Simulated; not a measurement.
Program: an electronic-structure code. Geometries: PBE0-D4/def2-TZVP. ΔE: electronic, gas phase. CCSD(T)/CBS is the MP2 limit (def2-TZVPP, def2-QZVPP) plus CCSD(T) − MP2 in def2-TZVPP, frozen cores. This one scheme is used for every species. DFT in def2-TZVPP. B3LYP here is the variant with VWN-RPA as its local correlation; programs differ in this.

Consider the substitution at a C–Si bond: `F[SiH](F)C#C[SiH3]` + H–F → `FC#C[SiH3]` + `F[SiH2]F`.

```json
{"level": "LDA (SPW92)", "ΔE (kcal/mol)": "34.8", "difference from CCSD(T)/CBS": "-8.7"}
{"level": "PBE-D4", "ΔE (kcal/mol)": "37.2", "difference from CCSD(T)/CBS": "-6.3"}
{"level": "B3LYP-D4", "ΔE (kcal/mol)": "39.1", "difference from CCSD(T)/CBS": "-4.4"}
{"level": "r2SCANh-D4", "ΔE (kcal/mol)": "39.4", "difference from CCSD(T)/CBS": "-4.1"}
{"level": "CAM-B3LYP-D4", "ΔE (kcal/mol)": "38.1", "difference from CCSD(T)/CBS": "-5.4"}
{"level": "revPBE", "ΔE (kcal/mol)": "36.0", "difference from CCSD(T)/CBS": "-7.5"}
{"level": "BHLYP", "ΔE (kcal/mol)": "38.5", "difference from CCSD(T)/CBS": "-5.0"}
{"level": "RPA@PBE/def2-TZVPP", "ΔE (kcal/mol)": "39.7", "difference from CCSD(T)/CBS": "-3.8"}
{"level": "MP2/def2-TZVPP", "ΔE (kcal/mol)": "44.3", "difference from CCSD(T)/CBS": "0.8"}
{"level": "MP2/def2-QZVPP", "ΔE (kcal/mol)": "45.2", "difference from CCSD(T)/CBS": "1.7"}
{"level": "CCSD(T)/CBS", "ΔE (kcal/mol)": "43.5", "difference from CCSD(T)/CBS": "0"}
```

Largest T1 diagnostic among the species: 0.013.

From PBE to PBE0 (25 % exact exchange), in def2-TZVPP and without D4, ΔE moves by +1.6 kcal/mol. The D4 term adds +1.9 kcal/mol with B3LYP and +1.1 kcal/mol with PBE0; it sums over pairs of atoms, weighted by their polarisabilities, and B3LYP, whose exchange is more repulsive, gets the larger term. Leaving LDA and LC-ωPBE aside and taking each functional with its dispersion term where it has one, the values, not all of them listed here, spread over 3.6 kcal/mol, from PBE-D4 to PBE-QIDH. LDA lies −1.2 kcal/mol from PBE without D4.

CCSD(T)/CBS has its own doubt, a few kJ/mol and more with outer-core shells, so smaller differences from it don't rank the levels.

Wall times of runs on species here (2 to 10 atoms): PBE-D4/def2-TZVPP single point (4 runs), 0.2 to 2.1 s each; CAM-B3LYP-D4/def2-TZVPP single point (4 runs), 0.2 to 3.1 s each; LC-wPBE/def2-TZVPP single point (3 runs), 0.55 to 2.4 s each; CCSD(T)/def2-QZVPP single point (2 runs), 0.75 to 11 s each; MP2/def2-QZVPP single point (2 runs), 11 to 20 s each; PBE0-D4/def2-TZVP vibrational analysis (4 runs), 1.2 s to 2.1 min each. They ran on 2 to 4 threads of Arm Neoverse V1 or Arm Neoverse V2 (where recorded). Some hosts were shared, and the program was a development build.
